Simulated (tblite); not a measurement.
Species: C₇H₁₀N₂Si.
Structure used (GFN2-xTB), in Å, numbered top down from 1:
```
atom  x, y, z in Å
C1     4.6997    0.3703   -0.7839
C2     3.3640    0.0142   -0.3517
C3     2.2677   -0.2923    0.0253
C4     0.9376   -0.6446    0.4529
Si5   -0.3556   -0.0951   -0.8423
N6    -1.8054   -0.7769   -0.2330
C7    -2.9146   -0.3691    0.1948
C8    -3.4039    1.0453    0.2945
C9    -3.8578   -1.3463    0.6528
N10   -4.6189   -2.1187    1.0218
H11    4.9154   -0.0892   -1.7486
H12    4.7855    1.4528   -0.8814
H13    5.4352    0.0238   -0.0575
H14    0.7364   -0.1789    1.4206
H15    0.8744   -1.7256    0.5891
H16   -0.2692    1.3626   -1.0230
H17   -0.1914   -0.7895   -2.1160
H18   -3.6259    1.2842    1.3347
H19   -2.6512    1.7287   -0.0880
H20   -4.3272    1.1551   -0.2741
```

Computed with GFN2-xTB (tblite): harmonic, unscaled wavenumbers at the GFN2-xTB geometry, gas phase. Against measured fundamentals such values can be off by several per cent, at times by over 20. Modes of hydrogen on silicon can be 10 to 20 % off. One conformer, not necessarily the lowest. The optimisation stopped once no atom felt more than 0.01 eV/Å.

Lowest wavenumbers of the output (negative numbers stand for imaginary wavenumbers):
```
mode    cm-1
  1     -20.4
  2      21.6
  3      38.7
  4      46.0
  5      90.7
  6      99.5
  7     119.3
  8     186.2
  9     191.2
 10     216.0
```

Task: Is this structure a minimum?

Result: Not by this Hessian. 1 mode is imaginary beyond 20i (20i cm⁻¹), so at this level the point lies at or near a first-order saddle. The curvature is small, so loose convergence or finite differences may be the whole cause.

Task: Which atoms move in the imaginary mode?

Result: 20i: H13 (methyl hydrogen) 33 %, H11 (methyl hydrogen) 32 %, H12 (methyl hydrogen) 32 %. These are shares of the mass-weighted motion.

Task: What is the remedy?

Result: Step along that mode in both directions, optimise again with tighter thresholds and repeat the frequencies. The zero-point energy of this point (91.5 kcal/mol) counts the 53 real modes alone, and thermal corrections from it aren't those of a minimum.

Timing: the GFN2-xTB harmonic vibrations run behind this (20 atoms in its input) took 0.93 s on one thread of Arm Neoverse V1, with a peak memory of 0.18 GiB. The host was shared with other jobs, which can slow a run.
